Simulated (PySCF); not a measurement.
A series of related molecules.

All values: PBE0/pcSseg-1 (PySCF) at GFN2-xTB geometries, gas phase, one conformer each.

Question: Rank by the lowest IAO charge on any atom, lowest value first.
A. `C=CCP(C)P`
B. `C=CC[P@](C)(=O)P`
C. `C=CC[P@@](C)(P)=S`
D. `C=CC[P@](C)(P)=CC`
E. `[P@](=N)(C)(CC=C)P`
F. `C=CC[P@](=C)(C)P`

Answer: E (-0.983 e), B (-0.918 e), F (-0.877 e), D (-0.666 e), C (-0.647 e), A (-0.608 e).

Question: Rank by the highest IAO charge on any atom, highest value first.
A. `C=CC[P@@](C)(P)=S`
B. `C=CC[P@](C)(P)=CC`
C. `C=CC[P@](C)(=O)P`
D. `C=CCP(P)C`
E. `C=CC[P@@](C)(=N)P`
F. `C=CC[P@@](P)(C)=C`

Answer: C (+1.353 e), E (+1.187 e), F (+0.996 e), B (+0.962 e), A (+0.902 e), D (+0.324 e).

Question: Rank by the lowest Hirshfeld charge on any atom, highest value first.
A. `C=CC[P@](C)(P)=CC`
B. `S=[P@](C)(P)CC=C`
C. `C=CC[P@](=C)(C)P`
D. `C=CC[P@](C)(=O)P`
E. `C=CCP(C)P`

Answer: E (-0.168 e), A (-0.224 e), C (-0.312 e), B (-0.343 e), D (-0.406 e).

All values together:

| SMILES | change | formula | μ (D) | HOMO (eV) | LUMO (eV) | lowest IAO charge (e) | highest IAO charge (e) | lowest Hirshfeld charge (e) | highest Hirshfeld charge (e) |
| --- | --- | --- | --- | --- | --- | --- | --- | --- | --- |
| C=CCP(C)P | parent | C4H10P2 | 0.68 | -6.32 | 0.08 | -0.608 (C) | +0.324 (P) | -0.168 (C) | +0.098 (P) |
| C=CC[P@@](C)(=N)P | phosphine turned into its imine (P=NH) | C4H11NP2 | 2.63 | -6.21 | -0.36 | -0.983 (N) | +1.187 (P) | -0.414 (N) | +0.357 (P) |
| C=CC[P@](=C)(C)P | phosphine turned into its methylene ylide | C5H12P2 | 1.35 | -5.26 | -0.20 | -0.877 (C) | +0.996 (P) | -0.312 (C) | +0.319 (P) |
| C=CC[P@](C)(P)=CC | phosphine turned into its ethylidene ylide | C6H14P2 | 0.89 | -4.92 | -0.17 | -0.666 (C) | +0.962 (P) | -0.224 (C) | +0.311 (P) |
| C=CC[P@](C)(=O)P | phosphine turned into its oxide | C4H10OP2 | 2.90 | -7.07 | -0.22 | -0.918 (O) | +1.353 (P) | -0.406 (O) | +0.388 (P) |
| C=CC[P@@](C)(P)=S | phosphine turned into its sulfide | C4H10P2S | 3.81 | -6.33 | -0.75 | -0.647 (C) | +0.902 (P) | -0.343 (S) | +0.300 (P) |

Conformers: `[CH2:1]=[CH:2][CH2:3][P:4]([CH3:5])[PH2:6]` with C1–C2–C3–P4 105°, C2–C3–P4–C5 -166°, C3–P4–P6–H 91° and -177°; `[CH2:1]=[CH:2][CH2:3][P@@:4]([CH3:5])(=[NH:6])[PH2:7]` with C1–C2–C3–P4 -106°, C2–C3–P4–C5 65°, C3–P4–P7–H 180° and 87°; `[CH2:1]=[CH:2][CH2:3][P@:4](=[CH2:5])([CH3:6])[PH2:7]` with C1–C2–C3–P4 108°, C2–C3–P4–C5 -76°, C3–P4–P7–H 173° and -95°; `[CH2:1]=[CH:2][CH2:3][P@:4]([CH3:5])([PH2:6])=[CH:7][CH3:8]` with C1–C2–C3–P4 -97°, C2–C3–P4–C5 171°, C3–P4–P6–H -179° and -87°; `[CH2:1]=[CH:2][CH2:3][P@:4]([CH3:5])(=[O:6])[PH2:7]` with C1–C2–C3–P4 95°, C2–C3–P4–C5 -173°, C3–P4–P7–H -176° and 91°; `[CH2:1]=[CH:2][CH2:3][P@@:4]([CH3:5])([PH2:6])=[S:7]` with C1–C2–C3–P4 104°, C2–C3–P4–C5 -66°, C3–P4–P6–H 73° and 165°.

Give the shifts from the parent, `C=CCP(C)P`.

```tsv
SMILES	change in μ (D)	change in HOMO (eV)	change in LUMO (eV)
C=CC[P@@](C)(=N)P	+1.95	+0.11	-0.44
C=CC[P@](=C)(C)P	+0.67	+1.06	-0.28
C=CC[P@](C)(P)=CC	+0.21	+1.40	-0.25
C=CC[P@](C)(=O)P	+2.22	-0.75	-0.30
C=CC[P@@](C)(P)=S	+3.13	-0.01	-0.83
```

Timing: 6 timed runs behind this (PBE0/pcSseg-1 NMR shielding; inputs of 16 to 22 atoms) took 21 to 81 s of wall time each (median 30 s), on one thread of various Arm Neoverse and Intel Xeon processors (where recorded). Some hosts were shared with other jobs, which can slow a run.
